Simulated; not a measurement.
Bi, configuration [Hg] 6p(up 2, down 1) (spins set by hand, not the high-spin state).

Method: scalar-relativistic Kohn-Sham, SCAN, spin-polarised, spherical densities, finite nucleus; meta-GGA in the generalised Kohn-Sham scheme; Fermi nuclear charge, rms radius 5.5211 fm; computed with a radial shooting solver on a logarithmic mesh with Libxc functionals.

Energy parts (eV):
total: -585795.20
kinetic: 663984.87
electron-nucleus: -1463868.20
Hartree: 224865.83
exchange-correlation: -10777.71

Orbitals (lengths in bohr, moments of r in powers of bohr; r(max) is where P^2 peaks):
orbital  occ.  eigenvalue (eV)      <r>       <r^4>      <r^2>    r(max)
1s up       1        -90723.88  0.01579   3.333e-07  0.0003464  0.009660
1s down     1        -90723.87  0.01579   3.333e-07  0.0003464  0.009660
2s up       1        -16331.85  0.06646  0.00004777   0.005241   0.05615
2s down     1        -16331.84  0.06646  0.00004777   0.005241   0.05615
2p up       3        -13970.64  0.06054  0.00004001   0.004485   0.04691
2p down     3        -13970.63  0.06054  0.00004001   0.004485   0.04691
3s up       1        -3956.080   0.1714    0.001706    0.03364    0.1583
3s down     1        -3956.072   0.1714    0.001706    0.03364    0.1583
3p up       3        -3277.877   0.1737    0.001919    0.03499    0.1587
3p down     3        -3277.867   0.1737    0.001919    0.03499    0.1587
3d up       5        -2594.166   0.1576    0.001479    0.02905    0.1296
3d down     5        -2594.155   0.1576    0.001479    0.02905    0.1296
4s up       1        -914.9651   0.3769     0.03689     0.1602    0.3559
4s down     1        -914.9547   0.3769     0.03689     0.1602    0.3559
4p up       3        -691.7643   0.4021     0.04965     0.1837    0.3757
4p down     3        -691.7549   0.4021     0.04964     0.1837    0.3757
4d up       5        -435.3537   0.4224     0.06647     0.2058    0.3814
4d down     5        -435.3398   0.4224     0.06647     0.2058    0.3814
5s up       1        -160.5346   0.8328      0.8636     0.7763    0.7708
5s down     1        -160.5323   0.8330      0.8646     0.7768    0.7708
4f up       7        -154.1589   0.4411      0.1043     0.2323    0.3425
4f down     7        -154.1364   0.4411      0.1043     0.2323    0.3425
5p down     3         -98.0139   0.9482       1.520      1.013    0.8615
5p up       3         -97.9978   0.9482       1.521      1.013    0.8612
5d up       5         -27.6581    1.236       5.400      1.774     1.028
5d down     5         -27.5747    1.233       5.297      1.763     1.028
6s up       1         -15.1754    2.201       47.30      5.496     1.868
6s down     1         -14.6609    2.175       45.10      5.363     1.862
6p up       2          -5.0662    3.003       182.8      10.40     2.490
6p down     1          -4.3780    3.027       196.6      10.63     2.430

The highest occupied level is 6p down at -4.378 eV. The electron density at the nucleus is 3.212e+06 e/bohr^3 (large components only). The density falls to 0.001 e/bohr^3 at r = 4.76 bohr. Spin moment in Bohr magnetons: 1. The spin density at the nucleus is -7.31 e/bohr^3 (1s -0.16, 2s 0.06, 3s 0.31, 4s 0.47, 5s 2.11, 6s -10.10). Summed over all electrons, <r^2> = 74.94 bohr^2, which gives a Langevin (diamagnetic) susceptibility term of -59.4 x 10^-6 cm^3/mol.

The calculation behind this needed 0.92 s of wall time on one thread (processor not recorded).
